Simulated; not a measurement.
CH4Si, SMILES `C=[SiH2]` (charge 0, multiplicity 3).

Cartesian coordinates (Å):
SMILES: [SiH2]=C
```xyz
6

C     -0.9374     0.0312    -0.0256
Si     0.8683     0.1275    -0.3904
H     -1.3185    -0.2980     0.9377
H     -1.7028     0.2949    -0.7460
H      1.5657     1.0763     0.5227
H      1.5268    -1.2039    -0.2709
```
Charge 0, spin multiplicity 3.

**Question.** Give the CASSCF energy, the corrected energy and the weight of the reference for frozen-core fic-MRCISD+Q@CASSCF(2e,2o)/cc-pVTZ // B3LYP-D3(BJ)/def2-TZVP run with an electronic-structure code.

**Answer.** 
CASSCF energy: -329.0659 Ha
corrected energy: -329.3638 Ha
weight of the reference: 0.901
